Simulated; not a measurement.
Gas-phase electronic energies from the program, PBE0-D4/def2-TZVP geometries. CBS: MP2 limit from def2 TZ/QZ plus the TZ coupled-cluster correction, frozen cores. This one scheme is used for every species. Functionals use def2-TZVPP. B3LYP here is the variant with VWN-RPA as its local correlation; programs differ in this. HSE06 is defined as in plane-wave codes. One conformer a species, not always the lowest.

`C[SiH2]C(N)=O` + NH₃ → `C[SiH2]N` + `NC=O`  (ligand exchange at the Si–C bond)

```tsv
level	ΔE (kJ/mol)	difference from CCSD(T)/CBS
PBE-D4	-46.8	9.4
revPBE-D4	-45.5	10.7
BLYP-D4	-50.4	5.8
r2SCAN-D4	-54.9	1.3
B97M-V	-58.3	-2.1
PBE0-D4	-53.6	2.6
r2SCANh-D4	-56.8	-0.6
r2SCAN0-D4	-59.5	-3.3
HSE06-D4	-53.6	2.6
BHLYP-D4	-63.6	-7.4
CAM-B3LYP-D4	-60.8	-4.6
ωB97X-V	-57.5	-1.3
ωB97M-V	-57.6	-1.4
B2PLYP	-60.9	-4.7
PBE-QIDH	-60.5	-4.3
PBE	-49.8	6.4
revPBE	-50.1	6.1
BLYP	-56.2	0.0
r2SCAN	-55.9	0.3
PBE0	-56.4	-0.2
B3LYP	-61.0	-4.8
r2SCANh	-57.9	-1.7
r2SCAN0	-60.7	-4.5
HSE06	-56.3	-0.1
BHLYP	-68.0	-11.8
LC-ωPBE	-60.7	-4.5
RPA@PBE/def2-TZVPP	-54.8	1.4
HF/def2-SVP	-73.1	-16.9
MP2/def2-SVP	-59.2	-3.0
CCSD/def2-SVP	-58.4	-2.2
CCSD(T)/def2-SVP	-54.9	1.3
MP2/def2-TZVPP	-60.5	-4.3
SCS-MP2/def2-TZVPP	-62.6	-6.4
CCSD/def2-TZVPP	-60.9	-4.7
CCSD(T)/def2-TZVPP	-57.0	-0.8
HF/def2-QZVPP	-77.5	-21.3
SCS-MP2/def2-QZVPP	-62.5	-6.3
HF/CBS(def2)	-77.6	-21.4
MP2/CBS(def2)	-59.8	-3.6
CCSD/CBS(def2)	-60.2	-4.0
CCSD(T)/CBS	-56.2	0
```

Largest T1 diagnostic among the species: 0.016.

From BLYP to BHLYP (50 % exact exchange), in def2-TZVPP and without D4, ΔE moves by −11.9 kJ/mol. In def2-TZVPP, CCSD(T) changes the Hartree–Fock value by +19.8 kJ/mol (the triples alone add +4.0 kJ/mol) and MP2 changes it by +16.3 kJ/mol.

CCSD(T)/CBS has its own doubt, a few kJ/mol and more with outer-core shells, so smaller differences from it don't rank the levels.

Wall times of runs on species here (4 to 12 atoms): LC-wPBE/def2-TZVPP single point (3 runs), 0.45 to 2.7 s each; PBE-D4/def2-TZVPP single point (4 runs), 0.35 to 2.6 s each; wB97X-V/def2-TZVPP single point (4 runs), 0.75 to 8 s each; PBE0-D4/def2-TZVP vibrational analysis (4 runs), 7 s to 2.7 min each. They ran on 2 to 4 threads of AMD EPYC 7R13 or AMD EPYC 9R45 (where recorded). Some hosts were shared with other jobs. The program was a development build.
